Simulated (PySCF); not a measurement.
C$_{3}$H$_{11}$AlO, charge +1, doublet, at a GFN2-xTB geometry (such geometries of metal compounds can be far from the true shape) (a state made from the parent by changing its charge; the spin is typed, not shown lowest); CCSD(T)/STO-3G run with PySCF.

Input for PySCF:
```python
from pyscf import gto, scf, cc

mol = gto.Mole()
mol.atom = '''
    Al    0.084874   -0.076429   -0.144976
    C     1.255506    1.370158   -0.922044
    H     2.021902    0.895901   -1.535556
    H     1.755572    1.936976   -0.132615
    H     0.688668    2.055884   -1.554439
    C     1.114733   -1.182491    1.228067
    H     1.666842   -0.530193    1.903266
    H     1.813369   -1.805342    0.674801
    H     0.431984   -1.816355    1.792010
    C    -1.271339   -1.183568   -1.141452
    H    -1.913376   -0.569446   -1.776053
    H    -1.893280   -1.759983   -0.451611
    H    -0.737219   -1.887160   -1.780789
    O    -1.084384    0.983126    0.911846
    H    -1.987276    0.741407    1.162067
    H    -0.868877    1.842283    1.301419
'''
mol.basis = 'sto-3g'
mol.charge = 1
mol.spin = 1
mol.verbose = 4
mol.cart = True
mol.build()

mf = scf.UHF(mol)
mf.kernel()

mycc = cc.CCSD(mf)
mycc.kernel()
et = mycc.ccsd_t()
print('E(CCSD(T)) = %.10f' % (mycc.e_tot + et))
```

The log (banner, timings and long lists left out):

```
PySCF version 2.14.0

[INPUT] verbose = 4
[INPUT] num. atoms = 16
[INPUT] num. electrons = 49
[INPUT] charge = 1
[INPUT] spin (= nelec alpha-beta = 2S) = 1
[INPUT] symmetry False subgroup None
[INPUT] Mole.unit = angstrom
[INPUT] Cartesian GTO integrals (6d 10f)
[INPUT] Symbol           X                Y                Z      unit          X                Y                Z       unit  Magmom
[INPUT]  1 Al     0.084874000000  -0.076429000000  -0.144976000000 AA    0.160388615096  -0.144429877974  -0.273964934635 Bohr   0.0
[INPUT]  2 C      1.255506000000   1.370158000000  -0.922044000000 AA    2.372562487748   2.589223367382  -1.742410634798 Bohr   0.0
[INPUT]  3 H      2.021902000000   0.895901000000  -1.535556000000 AA    3.820841030710   1.693007524724  -2.901780288933 Bohr   0.0
[INPUT]  4 H      1.755572000000   1.936976000000  -0.132615000000 AA    3.317550271955   3.660354149856  -0.250606030009 Bohr   0.0
[INPUT]  5 H      0.688668000000   2.055884000000  -1.554439000000 AA    1.301393910752   3.885057703875  -2.937463987343 Bohr   0.0
[INPUT]  6 C      1.114733000000  -1.182491000000   1.228067000000 AA    2.106540072015  -2.234584134763   2.320710292616 Bohr   0.0
[INPUT]  7 H      1.666842000000  -0.530193000000   1.903266000000 AA    3.149874872922  -1.001919563162   3.596651482196 Bohr   0.0
[INPUT]  8 H      1.813369000000  -1.805342000000   0.674801000000 AA    3.426770772776  -3.411601941175   1.275189078583 Bohr   0.0
[INPUT]  9 H      0.431984000000  -1.816355000000   1.792010000000 AA    0.816331450194  -3.432413494984   3.386408112482 Bohr   0.0
[INPUT] 10 C     -1.271339000000  -1.183568000000  -1.141452000000 AA   -2.402482521478  -2.236619369799  -2.157031664337 Bohr   0.0
[INPUT] 11 H     -1.913376000000  -0.569446000000  -1.776053000000 AA   -3.615756613316  -1.076096982729  -3.356253752712 Bohr   0.0
[INPUT] 12 H     -1.893280000000  -1.759983000000  -0.451611000000 AA   -3.577780677117  -3.325885853890  -0.853421104841 Bohr   0.0
[INPUT] 13 H     -0.737219000000  -1.887160000000  -1.780789000000 AA   -1.393142003826  -3.566215553234  -3.365203495638 Bohr   0.0
[INPUT] 14 O     -1.084384000000   0.983126000000   0.911846000000 AA   -2.049188773860   1.857838885939   1.723139207780 Bohr   0.0
[INPUT] 15 H     -1.987276000000   0.741407000000   1.162067000000 AA   -3.755407373921   1.401056176835   2.195988368395 Bohr   0.0
[INPUT] 16 H     -0.868877000000   1.842283000000   1.301419000000 AA   -1.641939565934   3.481410313942   2.459325483305 Bohr   0.0

nuclear repulsion = 236.236111481727
number of shells = 28
number of NR pGTOs = 120
number of NR cGTOs = 40
basis = sto-3g
ecp = {}

******** <class 'pyscf.scf.uhf.UHF'> ********
method = UHF
initial guess = minao
damping factor = 0
level_shift factor = 0
DIIS = <class 'pyscf.scf.diis.CDIIS'>
diis_start_cycle = 1
diis_space = 8
diis_damp = 0
SCF conv_tol = 1e-09
SCF conv_tol_grad = None
SCF max_cycles = 50
direct_scf = True
direct_scf_tol = 1e-13
number electrons alpha = 25  beta = 24
Set gradient conv threshold to 3.16228e-05
init E= -431.475140316988

cycle= 1 E= -431.267667515518  delta_E= 0.207  |g|= 0.246  |ddm|= 2.98
cycle= 2 E= -431.319969696302  delta_E= -0.0523  |g|= 0.0699  |ddm|= 0.427
cycle= 3 E= -431.326543778144  delta_E= -0.00657  |g|= 0.0319  |ddm|= 0.134
cycle= 4 E= -431.328672626029  delta_E= -0.00213  |g|= 0.013  |ddm|= 0.0905
cycle= 5 E= -431.329240912932  delta_E= -0.000568  |g|= 0.0061  |ddm|= 0.0517
cycle= 6 E= -431.329358483852  delta_E= -0.000118  |g|= 0.00264  |ddm|= 0.026
cycle= 7 E= -431.329384310945  delta_E= -2.58e-05  |g|= 0.00116  |ddm|= 0.0132
cycle= 8 E= -431.329389576803  delta_E= -5.27e-06  |g|= 0.000585  |ddm|= 0.00617
cycle= 9 E= -431.329391326653  delta_E= -1.75e-06  |g|= 0.000345  |ddm|= 0.00371
cycle= 10 E= -431.329391975584  delta_E= -6.49e-07  |g|= 0.00025  |ddm|= 0.00198
cycle= 11 E= -431.32939256117  delta_E= -5.86e-07  |g|= 0.000178  |ddm|= 0.00241
cycle= 12 E= -431.329392915014  delta_E= -3.54e-07  |g|= 0.000114  |ddm|= 0.00221
cycle= 13 E= -431.32939308652  delta_E= -1.72e-07  |g|= 5.76e-05  |ddm|= 0.00193
cycle= 14 E= -431.329393124336  delta_E= -3.78e-08  |g|= 1.9e-05  |ddm|= 0.00118
cycle= 15 E= -431.329393125967  delta_E= -1.63e-09  |g|= 4.16e-06  |ddm|= 0.000191
cycle= 16 E= -431.329393126022  delta_E= -5.54e-11  |g|= 1.55e-06  |ddm|= 3.5e-05
Extra cycle  E= -431.329393126025  delta_E= -3.3e-12  |g|= 8.53e-07  |ddm|= 2.58e-06
converged SCF energy = -431.329393126025  <S^2> = 0.76715622  2S+1 = 2.0170833

******** <class 'pyscf.cc.uccsd.UCCSD'> ********
CC2 = 0
CCSD nocc = (np.int64(25), np.int64(24)), nmo = (40, 40)
max_cycle = 50
direct = 0
conv_tol = 1e-07
conv_tol_normt = 1e-06
diis_space = 6
diis_start_cycle = 0
diis_start_energy_diff = 1e+09
Init t2, MP2 energy = -0.232283681538357
Init E_corr(UCCSD) = -0.232283681539103
cycle = 1  E_corr(UCCSD) = -0.279787840193071  dE = -0.0475041587  norm(t1,t2) = 0.0928223
cycle = 2  E_corr(UCCSD) = -0.29589120126116  dE = -0.0161033611  norm(t1,t2) = 0.040043
cycle = 3  E_corr(UCCSD) = -0.307078033295565  dE = -0.011186832  norm(t1,t2) = 0.0233949
cycle = 4  E_corr(UCCSD) = -0.307404821594354  dE = -0.000326788299  norm(t1,t2) = 0.0102784
cycle = 5  E_corr(UCCSD) = -0.307202972108312  dE = 0.000201849486  norm(t1,t2) = 0.00572297
cycle = 6  E_corr(UCCSD) = -0.307227567480415  dE = -2.45953721e-05  norm(t1,t2) = 0.00212688
cycle = 7  E_corr(UCCSD) = -0.307212355737677  dE = 1.52117427e-05  norm(t1,t2) = 0.000732164
cycle = 8  E_corr(UCCSD) = -0.307218471344682  dE = -6.11560701e-06  norm(t1,t2) = 0.000481395
cycle = 9  E_corr(UCCSD) = -0.307223023492781  dE = -4.5521481e-06  norm(t1,t2) = 0.000385508
cycle = 10  E_corr(UCCSD) = -0.307225074717933  dE = -2.05122515e-06  norm(t1,t2) = 0.000314243
cycle = 11  E_corr(UCCSD) = -0.307218271681557  dE = 6.80303638e-06  norm(t1,t2) = 0.000243518
cycle = 12  E_corr(UCCSD) = -0.307212996431317  dE = 5.27525024e-06  norm(t1,t2) = 0.00012467
cycle = 13  E_corr(UCCSD) = -0.30721429205282  dE = -1.2956215e-06  norm(t1,t2) = 5.78129e-05
cycle = 14  E_corr(UCCSD) = -0.307216464957125  dE = -2.1729043e-06  norm(t1,t2) = 2.74519e-05
cycle = 15  E_corr(UCCSD) = -0.307217073511934  dE = -6.08554809e-07  norm(t1,t2) = 1.06061e-05
cycle = 16  E_corr(UCCSD) = -0.307216999520302  dE = 7.39916319e-08  norm(t1,t2) = 4.8818e-06
cycle = 17  E_corr(UCCSD) = -0.307216850479578  dE = 1.49040724e-07  norm(t1,t2) = 2.12586e-06
cycle = 18  E_corr(UCCSD) = -0.307216820732992  dE = 2.97465858e-08  norm(t1,t2) = 9.556e-07
UCCSD converged
E(UCCSD) = -431.6366099467583  E_corr = -0.3072168207329922
UCCSD(T) correction = -0.00312894193114272
E(CCSD(T)) = -431.6397388887
```
